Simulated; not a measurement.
Neutral einsteinium inside a hard spherical wall (all orbitals vanish at R), configuration held at [Rn] 5f11 7s2 and not refilled when levels cross. Calculated with a radial shooting solver on a logarithmic mesh with Libxc functionals: scalar-relativistic Kohn-Sham, LDA (Slater exchange, Perdew-Wang correlation), spin-unpolarised, spherical densities, finite nucleus; Fermi nuclear charge, rms radius 5.85 fm (estimated from 0.836 A^(1/3) + 0.57 fm). Eigenvalues in eV, with the zero of energy where the potential of the charges vanishes at infinity; a dash marks a level that is unbound or too diffuse for the functional's potential to be trusted. A positive occupied level is held by the wall or, in an anion where self-interaction has pushed it up, behind a barrier. The pressure on the wall is -dE/dV.

R (bohr)  E (hartree)  kinetic (hartree)    e(6s)    e(6p)   e(5f)   e(7s)  e(7p, empty)  e(6d, empty)  pressure (GPa)
free      -33778.2919          41031.968  -58.210  -24.774  -4.724  -4.205        -0.914        -0.817               0
15        -33778.2919          41031.968  -58.209  -24.773  -4.723  -4.204        -0.892        -0.812        < 0.0001
10        -33778.2904          41031.984  -58.110  -24.675  -4.625  -4.121        -0.530        -0.673          0.0361
7         -33778.2607          41032.188  -57.262  -23.848  -3.789  -3.222         1.554         0.320            1.49
5         -33778.0483          41033.226  -54.725  -21.462  -1.245   0.852         9.093         3.585            25.0
4         -33777.4967          41035.715  -51.039  -18.060   2.620   8.940        22.279         8.815             151
3.5       -33776.7072          41039.233  -47.221  -14.385   6.801  18.668        36.796        14.519             444
2         -33753.1967          41129.190    7.715   52.400  65.525  195.23        255.48        110.15           34100
1.5       -33686.5374          41358.271   125.23   203.32  159.15  530.00        635.02        301.48          279000

Time and hardware: 9 timed runs behind this needed 0.2 to 0.26 s of wall time each (median 0.22 s), on one thread (processor not recorded).
